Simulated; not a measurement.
An input meant for Cu(acnac)(C2H4) (C₇H₁₂CuNO) (charge 0, singlet; scaled by 1.05).

```yaml
crystal:
  periodic: [false, false, false]
  atoms:
    - {symbol: Cu, position_ang: [-0.728944, -1.401523, -0.013115]}
    - {symbol: O, position_ang: [1.230993, -1.005475, -0.271475]}
    - {symbol: C, position_ang: [1.731504, 0.236576, -0.223980]}
    - {symbol: C, position_ang: [3.300553, 0.360661, -0.449659]}
    - {symbol: C, position_ang: [0.965537, 1.475953, 0.013896]}
    - {symbol: C, position_ang: [-0.501816, 1.575953, 0.230891]}
    - {symbol: C, position_ang: [-1.107659, 3.030764, 0.412319]}
    - {symbol: N, position_ang: [-1.355682, 0.481560, 0.251432]}
    - {symbol: H, position_ang: [3.530397, 0.998427, -1.387289]}
    - {symbol: H, position_ang: [3.807142, 0.883171, 0.449393]}
    - {symbol: H, position_ang: [3.755141, -0.689501, -0.586023]}
    - {symbol: H, position_ang: [1.558911, 2.458452, 0.025355]}
    - {symbol: H, position_ang: [-0.421551, 3.692005, 1.064952]}
    - {symbol: H, position_ang: [-2.156910, 2.996849, 0.895211]}
    - {symbol: H, position_ang: [-1.203407, 3.550774, -0.618093]}
    - {symbol: H, position_ang: [-2.374187, 0.759719, 0.420238]}
    - {symbol: C, position_ang: [-0.980160, -3.469292, -0.159097]}
    - {symbol: C, position_ang: [-2.265267, -2.805593, 0.090247]}
    - {symbol: H, position_ang: [-0.674201, -3.789584, -1.221638]}
    - {symbol: H, position_ang: [-0.389206, -3.958816, 0.699020]}
    - {symbol: H, position_ang: [-2.718189, -2.775271, 1.148742]}
    - {symbol: H, position_ang: [-3.003000, -2.605808, -0.771349]}
basis:
  gaussian: {orbitals: 6-31G, final_grid: {core_spheres: 5, valence_spheres: 4, degree: 11}}
magnetization: {spin_polarized: true, initial_magnetization: 4}
hamiltonian: {xc: {name: LC-wPBE}}
scf: {lower_state_search: full}
```

```sh
$ dft run in.yaml --threads 4 --pin off --events-out ev --progress --plain --max-ram 6963MiB
```

It prints (some lines left out):

```
Functional definition: LC-wPBE
  name "LC-wPBE"
  cite "Vydrov & Scuseria, J. Chem. Phys. 125, 234109 (2006) doi:10.1063/1.2409292"
  cite "Heyd & Scuseria, J. Chem. Phys. 120, 7274 (2004) doi:10.1063/1.1668634"
  cite "Ernzerhof & Perdew, J. Chem. Phys. 109, 3313 (1998) doi:10.1063/1.476928"
  cite "Perdew, Burke & Ernzerhof, Phys. Rev. Lett. 77, 3865 (1996) doi:10.1103/PhysRevLett.77.3865"
  parent pbe
  parameter omega = 0.4/bohr
  exchange = pbe_x_sr(omega) + exact_x_lr(omega)
  correlation = pbe_c
2251 factors; their error is unknown
676 factors; integrals over basis functions are off by at most 6.4e-4 eV
mean field evaluation 1: about -55593.8542 eV, gradient 4.1e1 eV
mean field evaluation 2: about -55578.8154 eV, gradient 9.5e1 eV
mean field evaluation 4: about -55602.3140 eV, gradient 9.7e0 eV
mean field evaluation 8: about -55602.8396 eV, gradient 3.4e-1 eV
mean field evaluation 16: about -55602.7277 eV, gradient 4.8e-2 eV
mean field evaluation 32: about -55602.7216 eV, gradient 9.6e-1 eV
mean field evaluation 64: about -55601.2073 eV, gradient 3.2e0 eV
mean field evaluation 96: about -55320.2652 eV, gradient 2.0e2 eV
mean field evaluation 128: about -55309.5698 eV, gradient 2.0e2 eV
mean field evaluation 160: about -55322.1323 eV, gradient 2.0e2 eV
mean field evaluation 192: about -55297.4822 eV, gradient 2.0e2 eV
mean field evaluation 224: about -55307.1771 eV, gradient 2.0e2 eV
mean field evaluation 256: about -55300.6135 eV, gradient 2.0e2 eV
mean field evaluation 288: about -55320.8223 eV, gradient 1.9e2 eV
mean field evaluation 320: about -55321.3624 eV, gradient 1.9e2 eV
mean field evaluation 352: about -55319.0280 eV, gradient 1.9e2 eV
mean field evaluation 384: about -55307.1761 eV, gradient 1.9e2 eV
mean field evaluation 416: about -55601.0952 eV, gradient 7.2e-1 eV
mean field evaluation 448: about -55602.8517 eV, gradient 1.4e-1 eV
mean field evaluation 480: about -55602.7291 eV, gradient 2.9e-2 eV
mean field evaluation 512: about -55602.7295 eV, gradient 3.3e-5 eV
mean field evaluation 544: about -55602.7292 eV, gradient 3.3e-2 eV
mean field evaluation 576: about -55602.7295 eV, gradient 3.4e-5 eV
mean field evaluation 608: about -55602.7293 eV, gradient 2.4e-2 eV
mean field evaluation 640: about -55602.7295 eV, gradient 4.6e-5 eV
mean field evaluation 672: about -55505.3404 eV, gradient 1.4e2 eV
mean field evaluation 704: about -55602.7294 eV, gradient 1.4e-2 eV
mean field evaluation 736: about -55602.7295 eV, gradient 1.5e-5 eV
mean field -55602.72950818 eV, -2043.3626205418 hartree, gradient 1.6e-5 eV, S^2 6.016610; 16 other end points of the search recorded, 0 dependent functions left out
reference -55602.72950820 eV, -2043.3626205425 hartree; 51, 47 occupied and 83, 87 virtual orbitals, 2251 factors
Total energy: -55602.72950820 eV, -2043.3626205425 hartree
```

(1) What is wrong with this run?

Answers

(1) The spin is set far too high (4 unpaired electrons typed, 0 in the singlet as meant). The run converged. The result belongs to that input, not to the species as meant.

Time and hardware: the calculation behind this (22 atoms in its input) took 81 s of wall time on 4 threads of Arm Neoverse V1. The host was shared with other jobs. The program was a development build.
